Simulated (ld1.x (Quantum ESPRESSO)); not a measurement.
Mg (Z = 12): ultrasoft pseudisation with LDA (PZ), fully relativistic reference atom.

ld1.x (Quantum ESPRESSO) 7.5 was run on this input:

```
&input
   title='Mg', zed=12., rel=2, dft='PZ', iswitch=3,
   config='[Ne] 3s1 3p1', rel_dist='average',
   nld=3, rlderiv=1.35, eminld=-8.0, emaxld=5.0, deld=0.04
 /
 &inputp
   pseudotype=3, tm=.true., lloc=-1, rcloc=0.95,
   nlcc=.false.,
   which_augfun='PSQ', rmatch_augfun=1.15,
   file_pseudopw='Mg.UPF', file_wfcaegen='ae.wfc', file_wfcncgen='nc.wfc', file_beta='beta', file_chi='chi', file_wfcusgen='us.wfc'
 /
4
2S  1  0   2.00   0.00  1.00  1.25  0.0
3S  2  0   1.00   0.00  1.00  1.25  0.0
2P  2  1   6.00   0.00  1.10  1.20  0.0
3P  3  1   1.00   0.00  1.10  1.20  0.0
 &test
   configts(1)='2s2 2p6 3s1 3p1'
 /
```

Command:

```bash
ld1.x < Mg.in > Mg.out
```

The program printed (shortened: banner, matrices, multipoles, cross overlaps and the repeated all-electron block are left out):

```
[... start of the log left out ...]

     ------------------------ End of All-electron run ------------------------

     --------------------- Generating US pseudopotential ---------------------

      Generating local potential from pseudized AE potential:
      Matching radius rcloc =   0.9500

      Local pseudo, rcloc= 0.942 Estimated cut-off energy=    26.99 Ry

     Fully relativistic calculation: |psi|^2

     Wfc 2S LC norm =  0.99977053 SC norm =  0.00022787 missing  0.00000161

     Wfc 3S LC norm =  0.99998012 SC norm =  0.00001669 missing  0.00000319

     Wfc 2P LC norm =  0.99979150 SC norm =  0.00020800 missing  0.00000050

     Wfc 2P LC norm =  0.99979248 SC norm =  0.00020446 missing  0.00000305

     Wfc 3P LC norm =  0.99998922 SC norm =  0.00000797 missing  0.00000281

     Wfc 3P LC norm =  0.99998925 SC norm =  0.00000642 missing  0.00000432
      Wfc-us  2S rcutus= 1.240  Estimated cut-off energy=    34.41 Ry
      Wfc-us  3S rcutus= 1.240  Estimated cut-off energy=    72.14 Ry
      Wfc-us  2P rcutus= 1.209  Estimated cut-off energy=    56.12 Ry
      Wfc-us  2P rcutus= 1.209  Estimated cut-off energy=    56.10 Ry
      Wfc-us  3P rcutus= 1.209  Estimated cut-off energy=   106.95 Ry
      Wfc-us  3P rcutus= 1.209  Estimated cut-off energy=   106.82 Ry

 %%%%%%%%%%%%%%%%%%%%%%%%%%%%%%%%%%%%%%%%%%%%%%%%%%%%%%%%%%%%%%%%%%%%%%%%%%%%%%
     Error in routine find_q (1):
     problem finding q
 %%%%%%%%%%%%%%%%%%%%%%%%%%%%%%%%%%%%%%%%%%%%%%%%%%%%%%%%%%%%%%%%%%%%%%%%%%%%%%

     stopping ...
```

The run stopped because no Bessel wave vectors were found that match the logarithmic derivative at the chosen radius.

The run took about 0.64 s on one core of a shared server CPU.
